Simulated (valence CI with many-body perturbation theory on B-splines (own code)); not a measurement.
E1 line list for Bh75+

Calculated by relativistic CI+MBPT: four valence electrons over a frozen Dirac-Fock core [Ar] 3d10, a basis of 11 s, 11 p, 10 d, 8 f, 5 g, 2 h functions for each j, with the one-electron correlation potential Σ1, the two-electron term Σ2, the three-electron term Σ3, Breit, model QED; selected CI, second order for the rest, scaled by the run's own slope (own B-spline code, finite nucleus).

The last digits are not significant, and no measured levels were compared; by estimate large intervals hold to a few tenths of a per cent, small ones and those within an open d or f shell to about a per cent. Among the levels kept, up to 570 cm⁻¹ of a level comes from second order outside the variational space, and about a tenth of that is noise between levels of different J, which matters for small intervals.

Lines 101 to 150 of 571 in falling wavelength, among levels below 2526.7 eV, chosen from the strongest by gf and those to the six lowest levels. Wavelengths and rates use the calculated energies. Electric multipoles are in the length gauge, E1 and E2 with the static RPA response of the core. Weak lines are less certain than strong ones. Lines between different terms over intervals too small for the method are left out, as are lines whose strength nearly cancels. Where a level lies close to another of its J and parity, the split of strength between their lines is uncertain. The highest levels of a list are the least certain.

Levels are named by their leading jj configuration (3d3/2^4 stands for four electrons in 3d with j = 3/2), which in mixed levels can hold well under half, so a name can repeat and another be missing. Letters in brackets count levels of one name in rising energy.

```tsv
λ vac (nm)	Upper	Lower	A (s⁻¹)	log gf	Branch %
3.704	(4s 4p1/2 4p3/2 4f7/2) J=4 [b]	(4s 4p1/2 4p3/2 4d5/2) J=4 [b]	1.33e+11	-0.61	8.3
3.700	(4s 4p1/2 4p3/2 4f7/2) J=5 [b]	(4s 4p1/2 4p3/2 4d5/2) J=4 [b]	2.38e+11	-0.27	26.5
3.698	(4s 4p1/2 4p3/2 4f7/2) J=2 [a]	(4s 4p1/2 4p3/2 4d5/2) J=1 [a]	4.20e+11	-0.37	16.0
3.697	(4s 4p1/2^2 4f7/2) J=3	(4s 4p1/2^2 4d5/2) J=2	5.82e+11	-0.08	77.2
3.697	(4s 4p1/2 4p3/2 4f7/2) J=2 [c]	(4s 4p1/2 4p3/2 4d5/2) J=1 [c]	2.89e+11	-0.53	2.3
3.677	(4s 4p1/2 4p3/2 4f7/2) J=3 [b]	(4s 4p1/2 4p3/2 4d5/2) J=2 [b]	3.71e+11	-0.28	17.8
3.672	(4s 4p1/2 4p3/2 4f7/2) J=3 [d]	(4s 4p1/2 4p3/2 4d5/2) J=2 [c]	3.04e+11	-0.37	1.7
3.658	(4s^2 4p1/2 4f7/2) J=4	(4s^2 4p1/2 4d5/2) J=3	5.89e+11	0.03	99.9
3.657	(4s 4p1/2 4p3/2 4f7/2) J=4 [b]	(4s 4p1/2 4p3/2 4d5/2) J=3 [b]	3.01e+11	-0.26	18.8
3.646	(4s 4p1/2 4p3/2 4f7/2) J=3 [a]	(4s 4p1/2 4p3/2 4d5/2) J=2 [a]	4.44e+11	-0.21	13.9
3.641	(4s^2 4p1/2 4f7/2) J=3	(4s^2 4p1/2 4d5/2) J=2	6.97e+11	-0.01	92.5
3.640	(4s^2 4d3/2 4f7/2) J=2	(4s^2 4d3/2 4d5/2) J=1	5.24e+11	-0.28	1.9
3.622	(4s 4p1/2^2 4f7/2) J=4	(4s 4p1/2^2 4d5/2) J=3	5.35e+11	-0.02	80.8
3.618	(4s^2 4d3/2 4f7/2) J=3	(4s^2 4d3/2 4d5/2) J=2	3.08e+11	-0.37	1.3
3.614	(4s 4p1/2 4p3/2 4f7/2) J=4 [c]	(4s 4p1/2 4p3/2 4d5/2) J=4 [c]	6.90e+10	-0.92	0.6
3.611	(4s 4p1/2 4p3/2 4f7/2) J=5 [c]	(4s 4p1/2 4p3/2 4d5/2) J=4 [c]	3.62e+11	-0.11	2.9
3.610	(4s 4p1/2 4p3/2 4f7/2) J=3 [b]	(4s 4p1/2 4p3/2 4d5/2) J=3 [b]	2.18e+11	-0.53	10.5
3.609	(4s^2 4p3/2 4f7/2) J=3	(4s^2 4p3/2 4d5/2) J=2	6.06e+11	-0.08	75.2
3.601	(4s 4p1/2 4p3/2 4f7/2) J=2 [b]	(4s 4p1/2 4p3/2 4d5/2) J=2 [b]	3.42e+11	-0.48	13.8
3.589	(4s^2 4d3/2 4f7/2) J=4	(4s^2 4d3/2 4d5/2) J=3	3.60e+11	-0.20	1.4
3.587	(4s 4p1/2 4p3/2 4f7/2) J=2 [c]	(4s 4p1/2 4p3/2 4d5/2) J=1 [b]	1.34e+11	-0.89	1.1
3.580	(4s 4p1/2 4p3/2 4f7/2) J=4 [c]	(4s 4p1/2 4p3/2 4d5/2) J=3 [c]	1.49e+11	-0.59	1.3
3.580	(4s 4p1/2^2 4d5/2) J=3	(4s^2 4p1/2 4d3/2) J=2	4.72e+08	-3.20	0.0
3.572	(4s 4p1/2 4p3/2 4f7/2) J=3 [c]	(4s 4p1/2 4p3/2 4d5/2) J=3 [c]	1.29e+11	-0.76	0.9
3.557	(4s 4p1/2 4p3/2 4f7/2) J=4 [d]	(4s 4p1/2 4p3/2 4d5/2) J=3 [c]	5.54e+11	-0.02	2.8
3.542	(4s^2 4d3/2 4f7/2) J=5	(4s^2 4d3/2 4d5/2) J=4	4.43e+11	-0.04	1.9
3.525	(4s 4p1/2 4p3/2 4f7/2) J=6	(4s 4p1/2 4p3/2 4d5/2) J=5	6.15e+11	0.17	91.4
3.522	(4s^2 4d3/2 4f7/2) J=3	(4s^2 4d3/2 4d5/2) J=3	9.78e+10	-0.90	0.4
3.512	(4s^2 4p3/2 4f7/2) J=5	(4s^2 4p3/2 4d5/2) J=4	8.20e+11	0.22	99.4
3.509	(4s 4p1/2 4p3/2 4f7/2) J=4 [c]	(4s 4p1/2 4p3/2 4d5/2) J=4 [b]	8.89e+10	-0.83	0.8
3.508	(4s 4p1/2 4p3/2 4f7/2) J=2 [a]	(4s 4p1/2 4p3/2 4d5/2) J=2 [a]	1.98e+11	-0.74	7.5
3.506	(4s 4p1/2 4p3/2 4f7/2) J=5 [c]	(4s 4p1/2 4p3/2 4d5/2) J=4 [b]	2.80e+11	-0.25	2.2
3.506	(4s 4p1/2 4p3/2 4f7/2) J=5 [a]	(4s 4p1/2 4p3/2 4d5/2) J=4 [a]	7.42e+11	0.18	81.6
3.490	(4s^2 4p3/2 4f7/2) J=4	(4s^2 4p3/2 4d5/2) J=4	1.88e+11	-0.51	13.0
3.479	(4s 4p1/2 4p3/2 4f7/2) J=5 [b]	(4s 4p1/2 4p3/2 4d5/2) J=5	2.03e+11	-0.39	22.6
3.473	(4s^2 4p3/2 4f7/2) J=2	(4s^2 4p3/2 4d5/2) J=2	2.81e+11	-0.59	27.4
3.445	(4s 4p1/2 4p3/2 4f7/2) J=4 [d]	(4s 4p1/2 4p3/2 4d5/2) J=3 [b]	9.22e+10	-0.83	0.5
3.444	(4s 4p1/2^2 4d5/2) J=2	(4s^2 4p1/2 4d3/2) J=2	1.89e+09	-2.77	0.1
3.439	(4s 4p1/2 4p3/2 4f7/2) J=4 [a]	(4s 4p1/2 4p3/2 4d5/2) J=4 [a]	1.60e+11	-0.59	3.4
3.155	(4s 4p1/2 4d5/2^2) J=2 [a]	(4s 4p1/2 4p3/2 4d5/2) J=1 [c]	1.79e+11	-0.88	4.8
3.118	(4s 4p1/2 4p3/2 4d5/2) J=1 [a]	(4s 4p1/2 4p3/2^2) J=1 [b]	2.86e+11	-0.90	12.6
3.093	(4s 4p1/2 4d5/2^2) J=4 [a]	(4s 4p1/2 4p3/2 4d5/2) J=3 [c]	4.61e+11	-0.23	10.9
3.085	(4s 4p1/2 4d3/2 4d5/2) J=3 [c]	(4s 4p1/2 4p3/2 4d3/2) J=2 [d]	1.43e+11	-0.84	0.5
3.078	(4s 4p1/2 4d5/2^2) J=3 [a]	(4s 4p1/2 4p3/2 4d5/2) J=2 [c]	6.43e+11	-0.19	17.2
3.075	(4s 4p1/2 4d5/2^2) J=2 [a]	(4s 4p1/2 4p3/2 4d5/2) J=1 [b]	3.23e+11	-0.64	8.7
3.072	(4s 4p1/2 4d3/2 4d5/2) J=3 [b]	(4s 4p1/2 4p3/2 4d3/2) J=3 [c]	3.25e+11	-0.49	8.8
3.068	(4s 4p1/2 4p3/2 4d5/2) J=2 [b]	(4s 4p1/2 4p3/2^2) J=2 [b]	5.79e+11	-0.39	10.7
3.066	(4s 4p1/2 4d3/2 4d5/2) J=4 [a]	(4s 4p1/2 4p3/2 4d3/2) J=4	1.40e+11	-0.75	9.5
3.064	(4s 4p1/2 4d3/2 4d5/2) J=4 [b]	(4s 4p1/2 4p3/2 4d3/2) J=3 [b]	2.30e+11	-0.53	7.6
3.056	(4s 4p1/2 4p3/2 4d5/2) J=2 [b]	(4s 4p1/2 4p3/2^2) J=1 [a]	1.78e+11	-0.90	3.3
```

Problem. How does gf follow from A for the line at 3.068 nm?

Solution. gf = 1.4992 × (2J+1)_upper × A / σ², with σ = 3259802 cm⁻¹ and 2J+1 = 5: gf = 0.408.

The run behind this took 2.6 min of wall time on one thread of Arm Neoverse V1. The host was shared, so the time is rough.
